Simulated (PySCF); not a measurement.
Constitutional and geometric isomers with formula C3H8Si. Gas-phase values, no solvent. One relaxed conformer stands for each flexible species; it need not be the lowest. Strings in code marks are SMILES.

The HOMO–LUMO gap from two functionals at the same geometries (PBE0-D3(BJ)/def2-TZVP), both in PySCF: PBE-D3(BJ)/def2-TZVP and ωB97X-D3(BJ)/def2-TZVP. 

```csv
species,PBE-D3(BJ)/def2-TZVP (eV)
`C/C=[SiH]/C`,3.53
`C/C=[SiH]\C`,3.56
`C[C@@H]1C[SiH2]1`,5.11
`[Si](C)(C)=C`,3.96
`C=[SiH]CC` (C–Si–C–C torsion 0°),3.78
`C[SiH]1CC1`,5.58
`[SiH3]C1CC1`,7.12
`C1C[SiH2]C1`,6.22
`C/C=C/[SiH3]`,5.25
`C/C=C\[SiH3]`,5.03
```

What does ωB97X-D3(BJ)/def2-TZVP give for each?


- `C/C=[SiH]/C`: 9.51
- `C/C=[SiH]\C`: 9.54
- `C[C@@H]1C[SiH2]1`: 11.24
- `[Si](C)(C)=C`: 10.13
- `C=[SiH]CC` (C–Si–C–C torsion 0°): 9.88
- `C[SiH]1CC1`: 11.79
- `[SiH3]C1CC1`: 13.52
- `C1C[SiH2]C1`: 12.57
- `C/C=C/[SiH3]`: 11.91
- `C/C=C\[SiH3]`: 11.61
Over these rows, drawn at random from the members with no instability flagged (it was tested for open shells, ions and some series alone), PBE minus ωB97X-D3(BJ): mean -6.25 eV, from -6.66 eV to -5.98 eV.
